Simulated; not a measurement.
Cu(THT)(CN) (C₅H₈CuNS). Charge 0, multiplicity 1. Geometry PBE-D4/def2-SVP.

```xyz
16

Cu    1.700    0.101    1.616
S     1.474   -0.054   -0.584
C     0.211    1.306   -0.862
C    -1.130    0.604   -1.116
C    -1.130   -0.711   -0.327
C     0.191   -1.401   -0.656
H     0.558    1.918   -1.717
H     0.199    1.936    0.047
H    -1.972    1.265   -0.829
H    -1.239    0.385   -2.200
H    -1.180   -0.508    0.765
H    -1.993   -1.357   -0.590
H     0.487   -2.193    0.057
H     0.205   -1.815   -1.685
C     1.791    0.222    3.452
N     1.826    0.302    4.628
```

Problem. Estimate the orbital energies around the gap (eV) with HF/STO-3G, PBE-D4/def2-SVP, PBE-D4/def2-TZVP, r2SCAN-D4/def2-TZVP, PBE0-D4/def2-TZVP.

Solution. 
| orbital | HF/STO-3G | PBE-D4/def2-SVP | PBE-D4/def2-TZVP | r2SCAN-D4/def2-TZVP | PBE0-D4/def2-TZVP |
| --- | --- | --- | --- | --- | --- |
| HOMO−5 | -11.42 | -6.42 | -6.78 | -7.10 | -8.36 |
| HOMO−4 | -10.96 | -5.77 | -6.28 | -6.43 | -8.36 |
| HOMO−3 | -10.11 | -5.76 | -6.27 | -6.43 | -8.24 |
| HOMO−2 | -9.66 | -5.74 | -6.11 | -6.26 | -7.55 |
| HOMO−1 | -9.11 | -5.66 | -6.03 | -6.18 | -7.50 |
| HOMO | -3.05 | -5.49 | -5.82 | -5.91 | -7.23 |
| LUMO | 3.57 | -1.63 | -1.99 | -1.79 | -1.03 |
| LUMO+1 | 5.34 | -0.86 | -1.32 | -1.03 | -0.43 |
| LUMO+2 | 7.98 | -0.53 | -0.83 | -0.45 | 0.00 |
| LUMO+3 | 9.60 | 0.17 | -0.29 | 0.02 | 0.68 |
| LUMO+4 | 12.22 | 0.33 | -0.09 | 0.36 | 0.80 |
| LUMO+5 | 12.64 | 0.48 | 0.04 | 0.55 | 1.08 |

Run times: 5 timed runs behind this (inputs of 16 atoms) needed 0.8 to 11 s of wall time each (median 4.6 s), on 4 threads of Arm Neoverse V2. Of these: PBE-D4/def2-SVP single point, 2.4 s; PBE-D4/def2-TZVP single point, 4.6 s; PBE0-D4/def2-TZVP single point, 8.5 s; r2SCAN-D4/def2-TZVP single point, 11 s. Each time covers all that its run computed. The hosts were shared, and the program was a development build.
